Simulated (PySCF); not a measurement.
## Polarisability and C₆ of Db⁹⁵⁺ (dubnium, charge +95)

[Ne], closed-shell 1S. Calculation: PySCF 2.14, in an even-tempered Gaussian basis (17 s from 93 bohr⁻², ratio 2.2; 14 p from 120 bohr⁻², ratio 2.2; 5 d from 460 bohr⁻², ratio 2.4; 5 f from 690 bohr⁻², ratio 2.4; 4 g from 1000 bohr⁻², ratio 2.4); scalar relativity by spin-free X2C-1e. Coupled (time-dependent) response in atomic units; α is the mean over directions.

```json
{"method": "UHF", "mean α (bohr³)": "6.590e-06", "C₆ (like pair)": "3.423e-08", "S(−4)": "6.386e-12"}
{"method": "PBE0", "mean α (bohr³)": "6.600e-06", "C₆ (like pair)": "3.429e-08", "S(−4)": "6.412e-12"}
```

S(−4) is the Cauchy moment in α(ω) = α(0) + S(−4) ω² + …

α(iu) at PBE0:

```tsv
u (hartree)	α(iu) (bohr³)
0	6.600e-06
100	6.536e-06
200	6.354e-06
400	5.727e-06
600	4.934e-06
800	4.147e-06
1000	3.449e-06
1500	2.193e-06
2000	1.463e-06
3000	7.584e-07
5000	3.051e-07
```

A single London oscillator, α(iu) = α/(1 + u²/ω²), gives C₆ = (3/4) ω α². Matching the computed C₆ needs ω = 4 × 3.429e-08 / (3 × 6.600e-06²) = 1050 hartree.

For an ion, C₆ is the dispersion term alone; charge-induced terms of lower order in 1/R come first.

Spin-orbit coupling, which splits the p, d and f shells strongly at this Z, is absent.
